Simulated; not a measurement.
Coulomb parameter of the 6d shell of the bohrium ion Bh2+ in the model configuration [Rn] 5f14 6d3.5 7s1.5, as a second difference U = [E(n + 0.5) + E(n - 0.5) - 2 E(n)] / (0.5)^2 with all orbitals relaxed. "Bare": the charge of the atom changes with n. "Screened": the 7s shell takes up the change at fixed total charge, which measures U(6d,6d) + U(7s,7s) - 2 U(6d,7s). Calculated with a radial shooting solver on a logarithmic mesh with Libxc functionals: scalar-relativistic Kohn-Sham, SCAN, spin-unpolarised, spherical densities, finite nucleus; meta-GGA in the generalised Kohn-Sham scheme; Fermi nuclear charge, rms radius 5.97 fm (estimated from 0.836 A^(1/3) + 0.57 fm).

case,configuration,E - E(n) (eV)
start,[Rn] 5f14 6d3.5 7s1.5,0.000
bare +0.5,[Rn] 5f14 6d4 7s1.5,-10.040
bare -0.5,[Rn] 5f14 6d3 7s1.5,12.638
screened +0.5,[Rn] 5f14 6d4 7s1,0.579
screened -0.5,[Rn] 5f14 6d3 7s2,-0.508

U(bare) = 10.394 eV, U(screened by 7s) = 0.285 eV, against the Slater integral F0(6d,6d) = 12.691 eV with frozen orbitals.

Run times: 5 timed runs behind this took 0.18 to 0.19 s of wall time each (median 0.19 s), on one thread (processor not recorded).
